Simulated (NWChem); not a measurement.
|  | SMILES | formula | geometry optimised at |
|---|---|---|---|
| A | C([SiH2]F)=C(F)F | C2H3F3Si | PBE0/def2-SVP |
| B | C1[Si@H](OC=1)[SiH3] | C2H6OSi2 | PBE0/def2-SVP |
| C | C[Si]F | CH3FSi, singlet | PBE0/def2-SVP |
| D | F/C([SiH3])=C(\F)Cl | C2H3ClF2Si | PBE-D3(BJ)/def2-SVP |

Problem. Rank by solvation free energy in water, lowest first, as NWChem gives it at PBE0/def2-SVP with SMD on gas-phase geometries. Flexible species stand in one conformer each, which need not be the lowest.

Solution. C (-1.0 kcal/mol), B (0.6 kcal/mol), A (2.2 kcal/mol), D (3.6 kcal/mol)
